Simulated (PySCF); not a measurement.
# ¹⁷O shieldings along a series

GIAO PBE0/pcSseg-1 on GFN2-xTB geometries (PySCF, gas phase, non-relativistic):

```csv
SMILES,IAO charge (e) of O,σ(O) (ppm)
N#Cc1cc[n+]([O-])cc1,-0.478,-200.2
[O-][n+]1ccc(C(F)F)cc1,-0.496,-164.4
C=C(C)c1cc[n+]([O-])cc1,-0.516,-146.5
[O-][n+]1ccc(F)cc1,-0.522,-121.9
[O-][n+]1ccc(C2CC2)cc1,-0.530,-123.0
CCCc1cc[n+]([O-])cc1,-0.528,-124.4
[H]/N=C\c1cc[n+]([O-])cc1,-0.491,-181.2
Cc1cc[n+]([O-])cc1,-0.527,-124.8
CCc1cc[n+]([O-])cc1,-0.527,-125.1
[O-][n+]1ccc(Cl)cc1,-0.511,-141.5
C=CCc1cc[n+]([O-])cc1,-0.524,-129.0
```

(1) Fit σ(O) as a line in the IAO charge of O. How well does it hold?

(2) A further member, `CC(C)c1cc[n+]([O-])cc1`, has x = -0.528. What does the line predict, and what does the calculation give?

Answers

(1) σ = -913.4 − 1498.4 x, with x in e; correlation -0.98, rms deviation 4.7 ppm, largest 9.4 ppm at `[O-][n+]1ccc(F)cc1`. A charge says how many electrons sit at the atom, not how easily they circulate, so such a line holds only within like compounds.

(2) The line gives -122.2 ppm; the calculation -124.7 ppm, a difference of -2.5 ppm, within the usual scatter of the fit.

Time and hardware: 12 timed runs behind this (PBE0/pcSseg-1 NMR shielding; inputs of 12 to 21 atoms) took 15 s to 1.7 min of wall time each (median 41 s), on one thread of various Arm Neoverse and Intel Xeon processors. The hosts were shared with other jobs, which can slow a run.
